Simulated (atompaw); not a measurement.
**Pt: PAW (atompaw) pseudisation with LDA (PW92), scalar-relativistic reference atom.**

atompaw 4.2.0.5 was run on this input:

```
Pt 78
LDA-PW scalarrelativistic loggrid 2001 logderivrange -10 5 376
6 6 5 4 0 0
6 0 0.5
6 1 0
5 2 9
0 0 0
c
c
c
c
v
v
c
c
c
v
v
c
c
v
c
2
1.95 1.50 1.85 1.75
n
n
y
2.65
n
custom polynom vanderbiltortho gaussian
3 1 troulliermartins
1.05
1.55
1.90
1.95
1.95
1.95
PWSCFOUT
UPFDX 0.0125d0 UPFXMIN -7.d0 UPFZMESH 78.d0
END
```

Command:

```bash
atompaw < Pt.input > Pt.log
```

The program printed (summary file):

```
Completed calculations for Pt (AE)

 Exchange-correlation type: LDA, Perdew-Wang correlation

 Radial integration grid is logarithmic
 r0 =   8.7953405E-05 h =   6.8603656E-03   n =      2001 rmax =   8.0000000E+01

 Scalar relativistic calculation

 AEatom converged in  37 iterations
   nz     =  78.00
   delta  =       9.482261082140E-17

 All Electron Orbital energies:
  n  l      occupancy      energy
  1  0      2.0000000E+00 -5.7607980E+03
  2  0      2.0000000E+00 -1.0123513E+03
  3  0      2.0000000E+00 -2.3799136E+02
  4  0      2.0000000E+00 -5.1322061E+01
  5  0      2.0000000E+00 -7.8055073E+00
  6  0      5.0000000E-01 -6.9876502E-01
  2  1      6.0000000E+00 -8.7764759E+02
  3  1      6.0000000E+00 -1.9877397E+02
  4  1      6.0000000E+00 -3.8458093E+01
  5  1      6.0000000E+00 -4.4323921E+00
  6  1      0.0000000E+00 -2.7584008E-01
  3  2      1.0000000E+01 -1.5619754E+02
  4  2      1.0000000E+01 -2.2840014E+01
  5  2      9.0000000E+00 -7.6065841E-01
  4  3      1.4000000E+01 -5.4742297E+00

 Total energy
   Total                    :   -36806.19238716526888

 ---
 Completed calculations for Pt (SC)

 Exchange-correlation type: LDA, Perdew-Wang correlation

 Radial integration grid is logarithmic
 r0 =   8.7953405E-05 h =   6.8603656E-03   n =      2001 rmax =   8.0000000E+01

 Scalar relativistic calculation

 SCatom converged in   2 iterations
   nz     =  78.00
   delta  =       1.315419059763E-17

 Valence Electron Orbital energies:
  n  l      occupancy      energy
   5  0      2.0000000E+00 -7.8055073E+00
   6  0      5.0000000E-01 -6.9876502E-01
   5  1      6.0000000E+00 -4.4323921E+00
   6  1      0.0000000E+00 -2.7584008E-01
   5  2      9.0000000E+00 -7.6065841E-01

 Total energy
   Total                    :   -36806.19238715880056
   Valence                  :     -895.54036128931853

 PAW parameters:
       lmax =            2
         rc =    1.9552635383324175
        irc =         1460
   rc_shape =    1.5065431143936074
    rc_vloc =    1.8508398782703919
    rc_core =    1.7519928630350505
   Vloc: Norm-conserving Troullier-Martins with l= 3;e=   1.0000E+00
   Projector type: polynomial pseudization + Vanderbilt ortho.
   Gaussian compensation charge shape with gausstol =   1.0000E-04

 Number of basis functions     6
 No.   n  nodes  l      Energy         Cp coeff         Occ
  1    5    4    0   -0.7805507E+01 -0.8572475E+00  0.2000000E+01
  2    6    5    0   -0.6987650E+00 -0.1713293E+01  0.5000000E+00
  3    5    3    1   -0.4432392E+01  0.9082633E+00  0.6000000E+01
  4    6    4    1   -0.2758401E+00  0.4857415E+01  0.0000000E+00
  5    5    2    2   -0.7606584E+00 -0.5513635E+00  0.9000000E+01
  6  999    3    2    0.2650000E+01 -0.8399963E+00  0.0000000E+00

 Eigenvalues of overlap operator (in the basis of projectors):
    1        4.43025493E-01
    2        1.65586568E+00
    3        1.76612526E+00
    4        1.57273602E+01
    5        5.83509194E+01
    6        5.75938923E+02

 Orbital leakage outside PAW augmentation regions
   orb  is_core?  %out_of_sphere
   1 0    T           0.00
   2 0    T           0.00
   3 0    T          -0.00
   4 0    T           0.00
   5 0    F           0.60
   6 0    F          81.02
   2 1    T          -0.00
   3 1    T           0.00
   4 1    T           0.00
   5 1    F           2.91
   6 1    F          95.23
   3 2    T           0.00
   4 2    T           0.00
   5 2    F          28.20
   4 3    T           0.04

 Summary of PAW energies
   Total valence energy     :   -895.54038057030050
   Smooth energy            :    207.38552161527414
   One center               :  -1102.92590218557461
   Smooth kinetic           :     53.65186236919738
   Vloc energy              :     18.42157428758358
   Smooth exch-corr         :    -17.44248256472812
   One-center xc            :   -670.20449888521387
```

The run took about 11 s on one core of a shared server CPU.
